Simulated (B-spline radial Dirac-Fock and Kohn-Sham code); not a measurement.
# Electron momentum distribution of Th⁴⁴⁺: Compton profiles

System: the Th⁴⁴⁺ ion in the configuration [Kr] 4d10.

Input file task.json (cfg lists n, l and occupation; rrms is the nuclear radius in fm):

```json
{"items": [{
  "Z": 90,
  "q": 44,
  "cfg": [[1, 0, 2], [2, 0, 2], [2, 1, 6], [3, 0, 2], [3, 1, 6], [3, 2, 10], [4, 0, 2], [4, 1, 6], [4, 2, 10]],
  "A": 232,
  "rrms": 5.7848,
  "do": ["scatter"],
  "s": [0.0, 0.05, 0.1, 0.15, 0.2, 0.25, 0.3, 0.35, 0.4, 0.45, 0.5, 0.6, 0.7, 0.8, 0.9, 1.0, 1.1, 1.2, 1.4, 1.6, 1.8, 2.0, 2.5, 3.0, 3.5, 4.0, 5.0, 6.0],
  "pz": [0, 0.1, 0.2, 0.3, 0.4, 0.5, 0.6, 0.8, 1.0, 1.2, 1.4, 1.6, 1.8, 2.0, 2.5, 3.0, 4.0, 5.0, 7.0, 10.0, 15.0, 20.0, 30.0, 40.0, 60.0, 100.0],
  "hv_scatter": [8047.8, 17479.3, 20000, 30000, 50000, 200000, 500000, 1000000]
}]}
```

Command: `python xray_run.py task.json out`

Level of theory: the impulse approximation on configuration-average Dirac-Fock orbitals; a radial B-spline solver. pz is in atomic units of momentum; subshell profiles are per electron, for a selection of subshells; open shells are spread over both j values by their weights.

| pz | J total | J 1s1/2 | J 4p1/2 | J 4d3/2 | J 4d5/2 |
| --- | --- | --- | --- | --- | --- |
| 0 | 1.936 | 0.00769 | 0.0681 | 0.0533 | 0.0544 |
| 0.5 | 1.932 | 0.00769 | 0.0681 | 0.0533 | 0.0544 |
| 0.6 | 1.930 | 0.00769 | 0.0681 | 0.0533 | 0.0544 |
| 0.8 | 1.926 | 0.00769 | 0.0680 | 0.0533 | 0.0544 |
| 1 | 1.920 | 0.00769 | 0.0680 | 0.0533 | 0.0544 |
| 1.2 | 1.912 | 0.00769 | 0.0679 | 0.0533 | 0.0544 |
| 1.4 | 1.904 | 0.00769 | 0.0678 | 0.0533 | 0.0544 |
| 1.6 | 1.893 | 0.00768 | 0.0676 | 0.0533 | 0.0544 |
| 1.8 | 1.882 | 0.00768 | 0.0674 | 0.0533 | 0.0544 |
| 2 | 1.869 | 0.00768 | 0.0670 | 0.0533 | 0.0544 |
| 2.5 | 1.830 | 0.00768 | 0.0657 | 0.0532 | 0.0543 |
| 3 | 1.782 | 0.00767 | 0.0635 | 0.0529 | 0.0540 |
| 4 | 1.659 | 0.00765 | 0.0564 | 0.0516 | 0.0525 |
| 5 | 1.506 | 0.00763 | 0.0463 | 0.0484 | 0.0490 |
| 7 | 1.163 | 0.00758 | 0.0244 | 0.0362 | 0.0358 |
| 10 | 0.7537 | 0.00747 | 0.00762 | 0.0148 | 0.0139 |
| 15 | 0.4379 | 0.00721 | 0.00558 | 0.00308 | 0.00311 |
| 20 | 0.2792 | 0.00687 | 0.00280 | 0.00275 | 0.00284 |
| 30 | 0.1190 | 0.00601 | 0.000392 | 0.00116 | 0.00108 |
| 40 | 0.05716 | 0.00506 | 0.000339 | 0.000313 | 0.000267 |
| 60 | 0.01864 | 0.00330 | 0.000152 | 2.59e-05 | 1.92e-05 |
| 100 | 0.004326 | 0.00126 | 1.92e-05 | < 1e-6 | < 1e-6 |

J(0) = 1.936. The 4d5/2 subshell gives the largest part, 17 %.

Mean momentum ⟨p⟩ by subshell (a.u.): 1s1/2 107, 2s1/2 38.0, 2p1/2 49.4, 2p3/2 40.3, 3s1/2 19.1, 3p1/2 22.7, 3p3/2 20.0, 3d3/2 24.0, 3d5/2 23.2, 4s1/2 11.1, 4p1/2 12.5, 4p3/2 11.5, 4d3/2 13.0, 4d5/2 12.7.

Values without a named source are computed, but for edge energies of neutral atoms, which are taken from tables.
